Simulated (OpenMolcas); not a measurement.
## Pa+: the spin-orbit constant, worked from levels

```json
{
  "Program": "OpenMolcas 26.06",
  "Basis": "ANO-RCC-VTZP [9s8p6d4f2g1h]",
  "Scalar Hamiltonian": "DKH2, point nucleus",
  "Active space": "2 electrons in 7 orbitals (5f)",
  "State averaging": "2S+1 = 3 even, 21 roots; 2S+1 = 1 even, 28 roots (27 in the spin-orbit step)",
  "Spin-orbit coupling": "state interaction with AMFI integrals over the reference wave functions, term energies averaged over their components"
}
```

Methods: CASSCF; SS-CASPT2, IPEA 0.25 Eh, imaginary shift 0.1 Eh (closed shells correlated: 6s 6p 7s).

**The spin-orbit constant.** For the Hund term 3H of f2, E(J) = (A/2) J(J+1) + constant and ζ = 2S·A = 2A. From J = 4 to J = 6 the energy changes by 11 A.

```tsv
Source	E(6) - E(4)	A	ζ
CASSCF	9267.6	842.5	1685
SS-CASPT2	9284.0	844.0	1688
```

All in cm-1. Both methods take the spin-orbit matrix elements from the reference wave functions, so the second can move ζ only through the term energies and any multistate remixing. Second-order mixing with other terms is absorbed into this ζ.

CASPT2 breaks the degeneracy within a term, and the mean is taken; among the terms shown or strongly mixed into the levels shown the widest spread is 110 cm-1 (5f2 7s2 3H, SS-CASPT2). Some high roots are left out of the spin-orbit mixing, which shifts the levels that they would mix with. With the s shell closed, the reference lacks s² → p² mixing. Without dynamic correlation excited terms often stand tens of per cent too high (terms of higher spin than the ground term too low), and those without a measured partner can miss by more than the paired ones (holds for CASSCF). Only configurations of the active space appear.

Of two timed runs behind this, the shorter took 16 s of wall time and the longer 53 s, on one thread (processor not recorded). Launch command: `OMP_NUM_THREADS=1 MOLCAS_MEM=2252 MOLCAS_PROJECT=a pymolcas a.inp > a.log`.
